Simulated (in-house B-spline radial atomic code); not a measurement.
Ionisation energies along the 6-electron series, configuration [He] 2s2 2p2, as differences of self-consistent energies. NIST's values go from ground level to ground level; the uncertainty of those that are theory runs from under 0.1 % in few-electron ions to several per cent in heavy many-electron ones. Computed with a B-spline radial code for spherical atoms: non-relativistic Hartree-Fock, average of the configuration, point nuclei.

For ions that NIST doesn't list, the configuration is carried over from the isoelectronic series.

This level leaves out relativity, spin-orbit splitting included, which matters for heavy ions.

| ion | configuration after | ionisation energy (eV) | IE/(q+1)² (eV) | -ε less Coulomb ΔSCF (eV) | tabulated value (eV) | tabulated kind | computed minus tabulated (eV) |
| --- | --- | --- | --- | --- | --- | --- | --- |
| Db99+ | [He] 2s2 2p1 | 34858.3 | 3.4858 | 1.1582 | 43800 | tabulated theory | -8942 |
| Sg100+ | [He] 2s2 2p1 | ? | ? | ? | ? | tabulated theory | ? |
| Bh101+ | [He] 2s2 2p1 | ? | ? | ? | ? | tabulated theory | ? |
| Hs102+ | [He] 2s2 2p1 | 36955.2 | 3.4834 | 1.1583 | 47300 | tabulated theory | -10345 |
| Mt103+ | [He] 2s2 2p1 | 37667.8 | 3.4826 | 1.1584 | 48500 | tabulated theory | -10832 |
| Ds104+ | [He] 2s2 2p1 | 38387.2 | 3.4818 | 1.1584 | 49800 | tabulated theory | -11413 |
| Rg105+ | [He] 2s2 2p1 | 39113.3 | 3.4811 | 1.1585 | - | - | - |
| Cn106+ | [He] 2s2 2p1 | 39846.3 | 3.4803 | 1.1585 | - | - | - |
| Fl108+ | [He] 2s2 2p1 | ? | ? | ? | - | - | - |
| Mc109+ | [He] 2s2 2p1 | 42086.1 | 3.4782 | 1.1586 | - | - | - |
| Lv110+ | [He] 2s2 2p1 | 42846.3 | 3.4775 | 1.1586 | - | - | - |
| Ts111+ | [He] 2s2 2p1 | 43613.3 | 3.4768 | 1.1587 | - | - | - |
| Og112+ | [He] 2s2 2p1 | 44387.1 | 3.4762 | 1.1587 | - | - | - |

(1) Fill in the row of Sg100+.

(2) Fill in the row of Bh101+.

(3) Fill in the row of Fl108+.

## Answers

(1) ionisation energy (eV): 35550.4; IE/(q+1)² (eV): 3.485; -ε less Coulomb ΔSCF (eV): 1.1583; tabulated value (eV): 44900; computed minus tabulated (eV): -9350.

(2) ionisation energy (eV): 36249.4; IE/(q+1)² (eV): 3.4842; -ε less Coulomb ΔSCF (eV): 1.1583; tabulated value (eV): 46100; computed minus tabulated (eV): -9851.

(3) ionisation energy (eV): 41332.7; IE/(q+1)² (eV): 3.4789; -ε less Coulomb ΔSCF (eV): 1.1586.

Timing: 26 timed runs behind this took 0.02 to 0.08 s of wall time each (median 0.03 s), on one thread (processor not recorded).
